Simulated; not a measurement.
cis-RuH2(dmpe)2 (C12H34P4Ru). Charge 0, multiplicity 1. Geometry PBE-D4/def2-SVP.

Cartesian coordinates in Å:
```
C 2.549 -0.407 -1.803
C 0.412 0.422 -3.465
C 1.569 2.304 -1.664
C 1.747 2.789 -0.228
C -0.876 3.768 0.549
C 0.837 2.617 2.501
C -3.614 -1.476 -0.170
C -1.957 -2.045 -2.407
C -1.208 -3.065 0.182
C -0.728 -2.733 1.594
C 2.040 -1.936 1.416
C 0.360 -0.815 3.400
P 0.935 0.524 -1.683
P 0.234 2.303 0.777
P -1.823 -1.491 -0.643
P 0.342 -1.176 1.576
Ru -0.577 0.295 0.049
H -1.603 1.185 -0.893
H -1.761 0.532 1.178
H 3.161 -0.083 -2.670
H 2.336 -1.492 -1.897
H 3.127 -0.256 -0.870
H 1.177 0.852 -4.145
H -0.544 0.970 -3.582
H 0.241 -0.636 -3.749
H 0.792 2.906 -2.183
H 2.504 2.390 -2.259
H 1.930 3.884 -0.170
H 2.614 2.283 0.251
H -0.402 4.717 0.875
H -1.158 3.831 -0.520
H -1.804 3.592 1.126
H 1.189 3.662 2.630
H 0.013 2.419 3.213
H 1.669 1.924 2.732
H -4.148 -2.394 -0.492
H -4.085 -0.585 -0.630
H -3.686 -1.358 0.928
H -2.613 -2.934 -2.510
H -0.949 -2.291 -2.792
H -2.369 -1.216 -3.014
H -0.363 -3.432 -0.441
H -1.992 -3.853 0.176
H -0.179 -3.578 2.062
H -1.593 -2.497 2.250
H 2.248 -2.679 2.214
H 2.128 -2.427 0.427
H 2.803 -1.132 1.463
H 0.545 -1.731 3.999
H 1.151 -0.075 3.631
H -0.618 -0.376 3.680
```

In the def2 sets Ru takes a core potential, while STO-3G treats all electrons; there is no spin–orbit coupling. Single mean-field runs in def2-SVP, def2-TZVP are fitted with def2-universal-jkfit.

(1) Estimate the orbital energies around the gap (eV) with HF/STO-3G, PBE-D4/def2-SVP, PBE-D4/def2-TZVP, r2SCAN-D4/def2-TZVP, PBE0-D4/def2-SVP.

Answers

(1) 
```json
{"orbital": "HOMO−5", "HF/STO-3G": "-7.65", "PBE-D4/def2-SVP": "-5.68", "PBE-D4/def2-TZVP": "-5.74", "r2SCAN-D4/def2-TZVP": "-5.94", "PBE0-D4/def2-SVP": "-6.80"}
{"orbital": "HOMO−4", "HF/STO-3G": "-5.89", "PBE-D4/def2-SVP": "-5.19", "PBE-D4/def2-TZVP": "-5.33", "r2SCAN-D4/def2-TZVP": "-5.54", "PBE0-D4/def2-SVP": "-6.27"}
{"orbital": "HOMO−3", "HF/STO-3G": "-5.43", "PBE-D4/def2-SVP": "-5.16", "PBE-D4/def2-TZVP": "-5.32", "r2SCAN-D4/def2-TZVP": "-5.53", "PBE0-D4/def2-SVP": "-6.27"}
{"orbital": "HOMO−2", "HF/STO-3G": "-2.32", "PBE-D4/def2-SVP": "-4.31", "PBE-D4/def2-TZVP": "-4.48", "r2SCAN-D4/def2-TZVP": "-4.63", "PBE0-D4/def2-SVP": "-5.45"}
{"orbital": "HOMO−1", "HF/STO-3G": "-2.05", "PBE-D4/def2-SVP": "-4.19", "PBE-D4/def2-TZVP": "-4.37", "r2SCAN-D4/def2-TZVP": "-4.51", "PBE0-D4/def2-SVP": "-5.31"}
{"orbital": "HOMO", "HF/STO-3G": "-1.82", "PBE-D4/def2-SVP": "-3.89", "PBE-D4/def2-TZVP": "-4.09", "r2SCAN-D4/def2-TZVP": "-4.23", "PBE0-D4/def2-SVP": "-5.04"}
{"orbital": "LUMO", "HF/STO-3G": "10.84", "PBE-D4/def2-SVP": "0.22", "PBE-D4/def2-TZVP": "-0.18", "r2SCAN-D4/def2-TZVP": "0.30", "PBE0-D4/def2-SVP": "1.02"}
{"orbital": "LUMO+1", "HF/STO-3G": "11.19", "PBE-D4/def2-SVP": "0.56", "PBE-D4/def2-TZVP": "0.18", "r2SCAN-D4/def2-TZVP": "0.57", "PBE0-D4/def2-SVP": "1.42"}
{"orbital": "LUMO+2", "HF/STO-3G": "11.49", "PBE-D4/def2-SVP": "0.58", "PBE-D4/def2-TZVP": "0.28", "r2SCAN-D4/def2-TZVP": "0.63", "PBE0-D4/def2-SVP": "1.47"}
{"orbital": "LUMO+3", "HF/STO-3G": "11.83", "PBE-D4/def2-SVP": "0.63", "PBE-D4/def2-TZVP": "0.29", "r2SCAN-D4/def2-TZVP": "0.69", "PBE0-D4/def2-SVP": "1.52"}
{"orbital": "LUMO+4", "HF/STO-3G": "12.58", "PBE-D4/def2-SVP": "1.05", "PBE-D4/def2-TZVP": "0.57", "r2SCAN-D4/def2-TZVP": "1.11", "PBE0-D4/def2-SVP": "1.93"}
{"orbital": "LUMO+5", "HF/STO-3G": "12.60", "PBE-D4/def2-SVP": "1.09", "PBE-D4/def2-TZVP": "0.66", "r2SCAN-D4/def2-TZVP": "1.12", "PBE0-D4/def2-SVP": "1.98"}
```

Cost: 5 timed runs behind this (inputs of 51 atoms) needed 3.2 to 9.5 s of wall time each (median 5.5 s), on one NVIDIA H100 GPU, with 4 threads of AMD EPYC 7R13. Of these: PBE-D4/def2-SVP single point, 3.2 s; PBE0-D4/def2-SVP single point, 4.9 s; PBE-D4/def2-TZVP single point, 7.5 s; r2SCAN-D4/def2-TZVP single point, 9.5 s. Launch command: `dft run in.yaml --threads 4 --pin off --events-out ev --progress --plain --max-ram 66560MiB --backend cuda --devices 0, --max-vram 37GiB`. This isn't a like-for-like benchmark. The hosts and some GPUs were shared, and the program was a development build.
